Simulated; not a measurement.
The structure below was handed to an optimiser as a first guess. H6NSi2 (intended: SMILES [SiH3][N][SiH3]), bond Si1-N2 stretched by 0.9 A.

```xyz
9

Si     2.1463    -0.2948     0.1415
N     -0.3716     0.1541    -0.2398
Si    -2.0475     0.2787    -0.1316
H      2.6091    -1.1847    -0.9324
H      2.8470     0.9933     0.0686
H      2.3800    -0.9249     1.4453
H     -2.5740    -0.5612     0.9522
H     -2.6104    -0.1508    -1.4195
H     -2.3789     1.6902     0.1155
```
Charge 0, spin multiplicity 2.

Question: Where does a relaxation with B3LYP (VWN5)/def2-TZVP, unrestricted take it?

Answer: After 16 energy evaluations the energy has fallen by 308.6 kJ/mol and the intended bonds are there. Against the start: Newly counted as bonds: Si1–N2 (2.59 → 1.72 Å). The end point (C1): very flat minimum (lowest mode 8 cm⁻¹; its symmetry is not resolved).

Final geometry:
```xyz
9

Si     1.6174    -0.1987     0.0822
N      0.0693     0.3254    -0.4560
Si    -1.6123     0.2246    -0.1048
H      2.1439    -1.0944    -0.9801
H      2.4883     0.9974     0.1949
H      1.6373    -0.9289     1.3767
H     -1.9776    -0.5951     1.0801
H     -2.2769    -0.3449    -1.3039
H     -2.0894     1.6144     0.1108
```

At the end point <S²> = 0.75. Bonds are judged by distance (1.2 times the sum of covalent radii, 1.32 for bridging hydrogen, 1.5 where pieces are held stiffly; atoms across a flat four-ring of two O, N, S or halogen bridges, and doubly bridged s-block atoms, are not joined).
